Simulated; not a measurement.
Reactions of `CC1OC1F`.

Gas-phase electronic energies from the program, PBE0-D4/def2-TZVP geometries. CCSD(T)/CBS adds triple-zeta CCSD(T) − MP2 to the extrapolated MP2 energy (def2 sets, frozen cores). This one scheme is used for every species. DFT in def2-TZVPP. One conformer a species, not always the lowest.

```
                                                            reaction  MP2/CBS(def2) (eV)  ωB97X-V (eV)  PBE0-D4 (eV)  CCSD(T)/CBS(def2) (eV)
                      `C[C@@H]1O[C@H]1F` + `OBS` → `COBS` + `FC1CO1`                0.79          0.69          0.73                    0.74
`C[C@@H]1O[C@H]1F` + `N[SiH2][SiH2]N` → `CN[SiH2][SiH2]N` + `FC1CO1`                0.67          0.61          0.61                    0.64
                 `C[C@@H]1O[C@H]1F` + CH₄ → `C[C@@H]1O[C@H]1C` + H–F               -0.38         -0.12         -0.18                   -0.29
                `C[C@@H]1O[C@H]1F` + HCl → `F[C@H]1O[C@@H]1Cl` + CH₄                0.29          0.27          0.26                    0.31
```

Largest T1 diagnostic: 0.013, for `OBS`.

Wall times of runs on species here: PBE0-D4/def2-TZVP vibrational analysis (9 runs), 1.2 s to 2 min each. They ran on 2 to 4 threads of various Arm Neoverse and Intel Xeon processors (where recorded). Some shared hosts; development build.
